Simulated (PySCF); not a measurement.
Spectra and structures to be paired. Level of theory: TDDFT B3LYP/def2-SVPD, vertical, gas phase, core orbitals frozen in the response in PySCF 2.14.0, density-fitted response routines. Geometries: PBE0-D3(BJ)/def2-SVP; one conformer of each isolated species. Triplets are in the Tamm–Dancoff approximation. Atoms past krypton carry core potentials; spin–orbit coupling is left out.

A. `FC(F)(F)Cl`
B. `c1c[c]([Bi]([CH3])[CH3])ccc1`
C. `c1(NC)cccc(c1)Br`
D. `[Br][Al-]1([Br])[Br+][Al-]([Br])([Br+]1)[Br]`

Lowest singlet levels (six at most, fewer where fewer were computed) with oscillator strengths:

1. 157 nm (f 0.001 summed over 2 states); 131 nm (f 0.144 summed over 2 states); 119 nm (f 0.036 summed over 2 states); 118 nm (f 0.106); 118 nm (f 0.000); 117 nm (f 0.000 summed over 2 states); T1 7.01 eV
2. 279 nm (f 0.049); 260 nm (f 0.000); 238 nm (f 0.004); 236 nm (f 0.111); 226 nm (f 0.000); 219 nm (f 0.012)
3. 217 nm (f 0.000); 216 nm (f 0.005); 212 nm (f 0.000); 211 nm (f 0.000); 207 nm (f 0.000); 206 nm (f 0.000); T1 5.51 eV
4. 245 nm (f 0.023); 236 nm (f 0.005); 232 nm (f 0.000); 222 nm (f 0.006); 219 nm (f 0.280); 216 nm (f 0.002); T1 4.09 eV

Task: Which spectrum belongs to which structure?

Result: 1 = A, 2 = C, 3 = D, 4 = B.
- A: S1 at 7.87 eV, HOMO-1/HOMO→LUMO (99%); Löwdin shares by element: HOMO (one of a set within 0.03 eV) chlorine 84%, carbon 6%, fluorine 6% or more; LUMO chlorine 61%, carbon 27%; HOMO -9.87 and LUMO -0.56 eV; point group C3v, 5 of its 10 listed states under f = 0.0005.
- B: S1 at 5.06 eV, HOMO→LUMO (94%); Löwdin shares by element: HOMO bismuth 52%, carbon 35% or more; LUMO carbon 40% or more, bismuth 17% (atoms not listed hold the other 42%); HOMO -6.59 and LUMO -0.73 eV.
- C: S1 at 4.45 eV, HOMO→LUMO (91%); Löwdin shares by element: HOMO carbon 38% or more, nitrogen 28% (atoms not listed hold the other 34%); LUMO carbon 71% or more (atoms not listed hold the other 29%); HOMO -5.78 and LUMO -0.62 eV.
- D: S1 at 5.71 eV, HOMO→LUMO (76%), HOMO-1→LUMO+1 (23%); Löwdin shares by element: HOMO bromine 88% or more; LUMO (one of a set within 0.03 eV) bromine 46% or more, aluminium 26% (atoms not listed hold the other 29%); HOMO -8.39 and LUMO -1.78 eV.

A slash joins orbitals within 0.01 eV of each other, whose weights are summed (≥ marks a lower bound).

Cost: 4 timed runs behind this (TDDFT B3LYP/def2-SVPD; inputs of 5 to 20 atoms) took 12 s to 7.9 min of wall time each, on one thread of various Arm Neoverse and Intel Xeon processors. The hosts were shared with other jobs.
